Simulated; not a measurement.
Values are calculated unless marked as measured or tabulated.
Bk39+, configuration [Kr] 4d10 4f12. Level of theory: scalar-relativistic Kohn-Sham, PBE, spin-unpolarised, spherical densities, point nucleus (a radial shooting solver on a logarithmic mesh with Libxc functionals).

Unscreened Slater integrals over Kohn-Sham orbitals (cm^-1).

integral    value
F0(4f,4f)  659850
F2(4f,4f)  348510
F4(4f,4f)  227140
F6(4f,4f)  166090
F0(4f,4d)  634130
F2(4f,4d)  316530
F4(4f,4d)  205610
G1(4f,4d)  333340
G3(4f,4d)  226970
G5(4f,4d)  165850
F0(4f,4p)  640580
F2(4f,4p)  324430
G2(4f,4p)  264350
G4(4f,4p)  191940
F0(4f,4s)  666640
G3(4f,4s)  242390
F0(4d,4d)  620930
F2(4d,4d)  316950
F4(4d,4d)  215010
F0(4d,4p)  626190
F2(4d,4p)  321490
G1(4d,4p)  403270
G3(4d,4p)  256700
F0(4d,4s)  648320
G2(4d,4s)  322280
F0(4p,4p)  633040
F2(4p,4p)  330020
F0(4p,4s)  655470
G1(4p,4s)  436530
F0(4s,4s)  681590

Derived for the open shells (J is the average intra-shell exchange parameter used in DFT+U). 4f: F4/F2 = 0.652, F6/F2 = 0.477, J = (286 F2 + 195 F4 + 250 F6)/6435 = 28830 cm^-1.

The calculation behind this took 0.11 s of wall time on one thread (processor not recorded).
